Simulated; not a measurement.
PBE against PBE0 for GeF(OH)3, multiplicity 1. Each level is taken at its own relaxed geometries (where no basis is named, def2-TZVP; DFT functionals carry a dispersion term only where D3 is named).

The structure compared is the lowest at PBE0 among those that both levels reach and that pass the checks made (modes over 15 cm⁻¹, clear bonding, no singlet with degenerate open orbitals and, where defined, T1 under 0.022 for singlets or 0.03 for open shells and <S²> within 0.1 of the pure value). Its geometry at PBE0:

```xyz
8

Ge     0.0655    -0.0211    -0.0923
O      1.0541    -0.4725     1.2719
H      1.8685    -0.9086     1.0068
O      0.4389     1.5851    -0.6495
H     -0.2944     1.9934    -1.1179
O     -1.6363    -0.0833     0.2886
H     -1.9199    -0.9330     0.6359
F      0.4236    -1.1601    -1.3434
```
Charge 0, spin multiplicity 1.

```tsv
quantity	PBE	PBE0	PBE − PBE0
mean F–Ge bond (Å)	1.758	1.729	+0.028
mean O–Ge bond (Å)	1.769	1.743	+0.026
mean O–H bond (Å)	0.973	0.961	+0.012
highest mode (cm⁻¹)	3721	3892	-171
harmonic zero-point energy (kcal/mol)	26.21	27.31	-1.10
```

The ab initio and DFT runs are restricted. Only some starts were tried; other isomers or loose complexes may lie lower. Modes are matched by rank, not by symmetry. 

PBE0 is itself an approximate functional, so these are differences between two approximations. Differences are taken before rounding.
Bonds are judged by distance (1.2 times the sum of covalent radii, 1.32 for bridging hydrogen, 1.5 where pieces are held stiffly; atoms across a flat four-ring of two O, N, S or halogen bridges, and doubly bridged s-block atoms, are not joined).
